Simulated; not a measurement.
A run for the program: U-CCSD(T)/cc-pVDZ on BFH4O (SMILES BF.O), a point of a bond scan (R = 1.080 Å).

Input:
```yaml
crystal:
  periodic: [false, false, false]
  atoms:
    - {symbol: B, position_ang: [-0.69712148, 0.24214872, 0.15347662]}
    - {symbol: H, position_ang: [-0.90982702, 0.37624792, 1.20428672]}
    - {symbol: H, position_ang: [-1.54976694, -0.17853158, -0.57952617]}
    - {symbol: F, position_ang: [0.15679436, 1.16836710, -0.40105240]}
    - {symbol: O, position_ang: [0.34632678, -1.19622151, 0.24625223]}
    - {symbol: H, position_ang: [1.12413546, -0.97129229, 0.77640151]}
    - {symbol: H, position_ang: [0.66293638, -1.39759941, -0.64584812]}
basis:
  gaussian:
    orbitals: cc-pVDZ
correlation: {method: ccsd_t, electrons: outside_noble_gas}
scf: {omitted_lower_state_checks: [cluster_reference]}
magnetization: {spin_polarized: true, initial_magnetization: 0}
```

Problem. Predict the final total energy.

Solution. -201.8767 hartree (reference determinant -201.3549, T1 diagnostic 0.011).
